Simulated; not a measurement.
Geometry optimisation, UKS PBE/def2-SVP.

input.yaml

```yaml
crystal:
  periodic: [false, false, false]
  atoms:
    - { symbol: Ge, position_ang: [0.294, 1.1105, -1.0088] }
    - { symbol: C, position_ang: [-0.468, -0.3022, 0.0093] }
    - { symbol: "N", position_ang: [-1.5518, -1.1782, 0.2334] }
    - { symbol: Si, position_ang: [-0.139, -1.3804, 1.2654] }
    - { symbol: H, position_ang: [1.5571, 0.6943, -1.7322] }
    - { symbol: H, position_ang: [0.5441, 2.3675, -0.0829] }
    - { symbol: H, position_ang: [-0.7635, 1.5832, -2.0882] }
    - { symbol: H, position_ang: [-0.201, -0.6113, 2.5191] }
    - { symbol: H, position_ang: [0.8166, -2.3297, 0.8677] }
magnetization:
  spin_polarized: true
basis:
  gaussian: { orbitals: def2-SVP }
hamiltonian:
  xc: pbe
relax:
  f_tol: 0.02
  max_steps: 40
```

Command:

```bash
$ dft run input.yaml --threads 2 --pin off --max-ram 3072MiB --backend cpu --events-out ev --progress --plain --runs-dir out
```

Problem. Where does it end, and by what steps?

Solution. It converged. After 7 steps the energy has fallen by 1.281 eV; H8 moved furthest, 0.55 Å.

| step | energy less start (eV) | largest force component (eV/Å) | accepted |
| --- | --- | --- | --- |
| 0 | 0.0000 | 3.856 | yes |
| 1 | -0.9614 | 2.116 | yes |
| 2 | -1.2048 | 1.004 | yes |
| 3 | -1.2490 | 1.133 | yes |
| 4 | -1.2744 | 0.221 | yes |
| 5 | -1.2801 | 0.039 | yes |
| 6 | -1.2807 | 0.022 | yes |
| 7 | -1.2808 | 0.015 | yes |

```xyz
9
Properties=species:S:1:pos:R:3
Ge 0.242 1.284 -1.175
C -0.249 -0.195 0.034
N -1.301 -0.925 0.138
Si -0.022 -1.396 1.397
H 1.536 0.870 -1.918
H 0.525 2.529 -0.300
H -0.911 1.556 -2.174
H -0.365 -1.051 2.808
H 0.633 -2.718 1.173
```

Whether the end is a true minimum wasn't checked by a vibrational analysis.

Run time: 45 s on 2 threads of Arm Neoverse N1, on a shared host, peak memory 0.18 GiB.
